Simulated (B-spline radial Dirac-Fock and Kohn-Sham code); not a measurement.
## Dipole and non-dipole photoemission parameters of Sg³⁺ 3p3/2

System: Sg³⁺, [Rn] 5f14 6d3 (predicted ground configuration); threshold 6369.3 eV (orbital energy of the model). Calculated with a radial atomic solver, using Dirac-Hartree-Slater photoionisation with a Latter tail; cross sections with all multipoles, angular parameters from the dipole term and its interference with E2.

The run's input, task.json:

```json
{"items": [{
  "Z": 106,
  "q": 3,
  "cfg": [[1, 0, 2], [2, 0, 2], [2, 1, 6], [3, 0, 2], [3, 1, 6], [3, 2, 10], [4, 0, 2], [4, 1, 6], [4, 2, 10], [4, 3, 14], [5, 0, 2], [5, 1, 6], [5, 2, 10], [5, 3, 14], [6, 0, 2], [6, 1, 6], [6, 2, 3]],
  "A": 269,
  "rrms": 5.9666,
  "do": "xps",
  "hv": [58.6, 80, 106.0, 112.0, 150, 191.0, 209.0, 228.0, 308.0, 496.0, 582.0, 800, 835.0, 1080.0, 1253.6, 1440.0, 1486.9, 2000, 2984.4, 3030.0, 4320.0, 6090.0, 7880.0, 8047.8, 8090.0, 9800.0, 10400.0, 12000.0, 12200.0, 13500.0]
}]}
```

Command: `python xray2_run.py task.json out`

For linearly polarised light dσ/dΩ = σ/(4π) [1 + β P₂(cos θ) + (δ + γ cos²θ) sin θ cos φ], with θ from the polarisation vector and φ the angle between the beam and the projection of the electron momentum on the plane normal to the polarisation.

```
hν (eV)  σ (kb)      β       γ      δ
   7880    33.0  1.096   0.231  0.044
 8047.8       ?      ?       ?      ?
   8090    31.4  1.144   0.191  0.036
   9800    21.7  1.386  -0.040  0.019
  10400    19.3  1.437  -0.077  0.021
  12000    14.3  1.533  -0.095  0.031
  12200    13.8  1.542  -0.091  0.032
  13500    11.1  1.592  -0.040  0.041
```

Question: Give the values at Cu Kα (8047.8 eV).

Answer: σ = 31.7 kb, β = 1.135, γ = 0.199, δ = 0.038.
